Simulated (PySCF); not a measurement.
This PySCF input asks for the NMR shieldings of `C1[Si@H](CC=C)N[SiH2]C1`, C5H13NSi2; the geometry comes from PBE0-D3(BJ)/def2-SVP.

```python
import basis_set_exchange as bse
import numpy as np
from pyscf import gto, dft
from pyscf.prop import nmr

atoms = """
C    -3.611881    0.325390   -0.094621
C    -2.557149    0.291082    0.725068
C    -1.436955   -0.692695    0.665492
Si    0.044264    0.073077   -0.231777
C     0.650057    1.664327    0.596496
C     2.174538    1.772255    0.394545
Si    2.896450    0.025856    0.491451
N     1.511149   -0.864909   -0.085289
H    -3.757063   -0.430848   -0.872989
H    -4.370339    1.107820   -0.013092
H    -2.463607    1.079958    1.483075
H    -1.740324   -1.609108    0.132322
H    -1.100728   -0.986899    1.674036
H    -0.373669    0.280025   -1.657511
H     0.117750    2.559828    0.237233
H     0.415648    1.575500    1.672637
H     2.643561    2.473926    1.103197
H     2.396399    2.155850   -0.616500
H     4.106490   -0.159508   -0.372334
H     3.303337   -0.355170    1.885311
H     1.562928   -1.844111   -0.342304
"""
names = dict.fromkeys(["C", "Si", "N", "H"], "pcSseg-1")
basis = {el: gto.basis.parse(bse.get_basis(n, elements=[el], fmt="nwchem")) for el, n in names.items()}
mol = gto.M(atom=atoms, basis=basis, charge=0, verbose=0)
mf = dft.RKS(mol, xc="PBE0")
mf.grids.level = 2
mf.grids.alignment = dft.numint.BLKSIZE   # the property module wants whole blocks of grid points
mf.conv_tol = 1e-9
mf.kernel()

calc = nmr.RKS(mf)   # GIAO
C = mf.mo_coeff
Co = C[:, mf.mo_occ > 0]
resp = mf.gen_response(singlet=True, hermi=2)
def vind(x):   # induced exchange potential for any number of trial vectors
    d = np.einsum("pi,xij,qj->xpq", C, 2 * x.reshape(-1, C.shape[1], Co.shape[1]), Co, optimize=True)
    return np.einsum("xpq,pi,qj->xij", resp(d - d.transpose(0, 2, 1)), C, Co, optimize=True).ravel()
mo1, _ = nmr.rhf.solve_mo1(calc, with_cphf=vind)
sigma = calc.kernel(mo1)
for i, s in enumerate(sigma):   # ppm
    w = np.linalg.eigvalsh((s + s.T) / 2)
    print("%2d %-2s iso %8.1f  s11 %8.1f  s22 %8.1f  s33 %8.1f" % (i, mol.atom_pure_symbol(i), w.mean(), *w))
```

Task: What does it print?

Result: 
```
 0 C  iso     62.3  s11    -51.9  s22     85.0  s33    153.8
 1 C  iso     44.6  s11    -78.2  s22     51.9  s33    160.2
 2 C  iso    156.3  s11    136.3  s22    156.6  s33    175.9
 3 Si iso    348.7  s11    316.5  s22    354.5  s33    375.2
 4 C  iso    176.7  s11    171.5  s22    173.2  s33    185.3
 5 C  iso    178.1  s11    167.1  s22    174.8  s33    192.4
 6 Si iso    372.0  s11    327.0  s22    357.7  s33    431.3
 7 N  iso    243.0  s11    221.8  s22    234.5  s33    272.7
 8 H  iso     26.1  s11     22.4  s22     25.1  s33     30.7
 9 H  iso     26.1  s11     22.8  s22     25.0  s33     30.4
10 H  iso     25.5  s11     23.0  s22     24.2  s33     29.3
11 H  iso     29.3  s11     25.4  s22     28.8  s33     33.8
12 H  iso     29.8  s11     26.4  s22     28.9  s33     34.0
13 H  iso     26.6  s11     23.1  s22     25.0  s33     31.7
14 H  iso     30.1  s11     24.3  s22     28.8  s33     37.2
15 H  iso     30.7  s11     25.6  s22     29.4  s33     37.1
16 H  iso     30.2  s11     24.8  s22     27.4  s33     38.5
17 H  iso     30.3  s11     25.6  s22     27.5  s33     37.9
18 H  iso     26.4  s11     23.0  s22     23.8  s33     32.3
19 H  iso     26.4  s11     22.9  s22     23.8  s33     32.5
20 H  iso     31.2  s11     22.4  s22     27.9  s33     43.3
```

These numbers come from an equivalent density-fitted implementation of the same equations, which agrees with the script to about 0.01 ppm for H and up to a few tenths of a ppm for heavy atoms, so last digits may differ.

Task: Turn these shieldings into chemical shifts. Referencing at the same level of theory: $^{13}$C (σ = 184.41 ppm) and $^{29}$Si (σ = 351.99 ppm) and $^{1}$H (σ = 31.27 ppm) against TMS; $^{15}$N (σ = 265.67 ppm) against NH3.

Result: Averaging equivalent atoms: C 1: 139.8; C 0: 122.1; C 2: 28.1; C 4: 7.7; C 5: 6.3; Si 3: 3.3; Si 6: -20.0; N 7: 22.7; H 10: 5.80; H 8: 5.22; H 9: 5.18; H 18: 4.90; H 19: 4.85; H 13: 4.66; H 11: 1.95; H 12: 1.52; H 14: 1.16; H 16: 1.05; H 17: 0.92; H 15: 0.58; H 20: 0.06 ppm. Experimental scales use liquid or dissolved standards, which lie at an offset from isolated NH3 (liquid NH3: subtract about 20 ppm).

Size and cost of the density-fitted run: 215 basis functions, 38 s wall time on 1 thread of an Intel Xeon Platinum 8488C, shared host; peak memory 1 GiB.
